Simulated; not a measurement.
C2H6AlN can be A, `C=[CH][AlH][NH2]`, or B, `C=[C](N)[AlH2]`.

Computed with an electronic-structure code on PBE0-D4/def2-TZVP structures; ΔE is electronic, products minus reactants. CCSD(T)/CBS adds triple-zeta CCSD(T) − MP2 to the extrapolated MP2 energy (def2 sets, frozen cores). DFT in def2-TZVPP. B3LYP here is the variant with VWN-RPA as its local correlation; programs differ in this. One conformer a species, not always the lowest.

**Question.** Which is lower in electronic energy at CCSD(T)/CBS, and by how much? (Estimate.)

**Answer.** The calculation gave: A, by 145.3 kJ/mol.

**Question.** Give E(B) − E(A) in kJ/mol with CCSD/def2-TZVPP, B3LYP-D4, r2SCAN-D4, PBE0-D4, PBE-D4, B2PLYP, CCSD(T)/def2-SVP. (Estimate.)

**Answer.** The program gave: CCSD/def2-TZVPP 146.2, B3LYP-D4 134.3, r2SCAN-D4 133.8, PBE0-D4 126.5, PBE-D4 121.7, B2PLYP 140.8, CCSD(T)/def2-SVP 132.2. None reverses the order clearly.

**Question.** Does the order hold for the free energy at 298.15 K (harmonic terms from PBE0-D4)? (Best estimate.)

**Answer.** The program gave: Yes: G(B) − G(A) = +144.3 kJ/mol, for one conformer each. Modes under 60 cm⁻¹, often nearly free rotors, make the harmonic entropy too high.

Largest T1 diagnostic: 0.012.

Leaving LDA and LC-ωPBE aside and taking each functional with its dispersion term where it has one, the values, not all of them listed here, spread over 20.6 kJ/mol, from revPBE-D4 to B2PLYP. LDA lies −11.8 kJ/mol from PBE without D4. From BLYP to BHLYP (50 % exact exchange), in def2-TZVPP and without D4, E(B) − E(A) moves by +6.9 kJ/mol.

Wall times of runs on species here (10 atoms): revPBE-D4/def2-TZVPP single point (2 runs), 2.5 to 2.7 s each; PBE-D4/def2-TZVPP single point (2 runs), 3.1 to 3.3 s each; PBE0-D4/def2-TZVPP single point (2 runs), 3.3 to 3.4 s each; B3LYP-D4/def2-TZVPP single point (2 runs), 5 to 5.5 s each; PBE0-D4/def2-TZVP relaxation (2 runs), 33 to 83 s each; PBE0-D4/def2-TZVP vibrational analysis (2 runs), 2.6 min each. They ran on 2 threads of Arm Neoverse V1. The hosts were shared, and the program was a development build.
